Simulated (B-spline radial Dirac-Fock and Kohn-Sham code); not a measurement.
# Magnetic form factor of the 4f shell of Po³⁰⁺

System: the Po³⁰⁺ ion, configuration [Kr] 4d10 4f8.

Input file task.json (cfg lists n, l and occupation; rrms is the nuclear radius in fm):

```json
{"items": [{
  "Z": 84,
  "q": 30,
  "cfg": [[1, 0, 2], [2, 0, 2], [2, 1, 6], [3, 0, 2], [3, 1, 6], [3, 2, 10], [4, 0, 2], [4, 1, 6], [4, 2, 10], [4, 3, 8]],
  "A": 209,
  "rrms": 5.5628,
  "do": ["scatter"],
  "s": [0.0, 0.05, 0.1, 0.15, 0.2, 0.25, 0.3, 0.35, 0.4, 0.45, 0.5, 0.6, 0.7, 0.8, 0.9, 1.0, 1.1, 1.2, 1.4, 1.6, 1.8, 2.0, 2.5, 3.0, 3.5, 4.0, 5.0, 6.0],
  "pz": [0, 0.1, 0.2, 0.3, 0.4, 0.5, 0.6, 0.8, 1.0, 1.2, 1.4, 1.6, 1.8, 2.0, 2.5, 3.0, 4.0, 5.0, 7.0, 10.0, 15.0, 20.0, 30.0, 40.0, 60.0, 100.0],
  "hv_scatter": [1000, 2000, 5000, 17479.3, 20000, 30000, 500000, 1000000]
}]}
```

Launch: `python xray_run.py task.json out`

Method: Dirac-Fock orbitals of the configuration average with a finite nucleus. Computed with a radial finite-basis atomic code. ⟨j_K⟩ is the integral of the 4f radial density with the spherical Bessel function j_K(4πsr), s = sin θ/λ.

Hund's rules give S = 3, L = 3, J = 6 for 4f8, so g = 1.500, and the dipole approximation is F = ⟨j0⟩ + C₂⟨j2⟩ with C₂ = (2 − g)/g = 0.333.

```
s (Å⁻¹)    ⟨j0⟩    ⟨j2⟩    ⟨j4⟩    ⟨j6⟩  F (dipole)
      0  1.0000  0.0000  0.0000  0.0000      1.0000
   0.05  0.9970  0.0012  0.0000  0.0000      0.9974
    0.1  0.9881  0.0047  0.0000  0.0000      0.9897
   0.15  0.9735  0.0106  0.0000  0.0000      0.9770
    0.2  0.9533  0.0185  0.0001  0.0000      0.9595
   0.25  0.9280  0.0283  0.0003  0.0000      0.9375
    0.3  0.8980  0.0399  0.0007  0.0000      0.9113
   0.35  0.8637  0.0528  0.0012  0.0000      0.8813
    0.4  0.8258  0.0669  0.0020  0.0000      0.8481
   0.45  0.7847  0.0818  0.0031  0.0001      0.8120
    0.5  0.7412  0.0971  0.0046  0.0001      0.7735
    0.6  0.6491  0.1279  0.0088  0.0004      0.6917
    0.7  0.5543  0.1569  0.0147  0.0009      0.6066
    0.8  0.4610  0.1822  0.0225  0.0018      0.5218
    0.9  0.3728  0.2024  0.0318  0.0031      0.4402
      1  0.2921  0.2167  0.0423  0.0051      0.3644
    1.1  0.2208  0.2248  0.0535  0.0078      0.2957
    1.2  0.1594  0.2271  0.0650  0.0113      0.2351
    1.4  0.0666  0.2165  0.0861  0.0201      0.1388
    1.6  0.0089  0.1920  0.1024  0.0308      0.0729
```

Radial moments of the shell: ⟨r²⟩ = 0.1621, ⟨r⁴⟩ = 0.04343, ⟨r⁶⟩ = 0.01749 in powers of bohr.
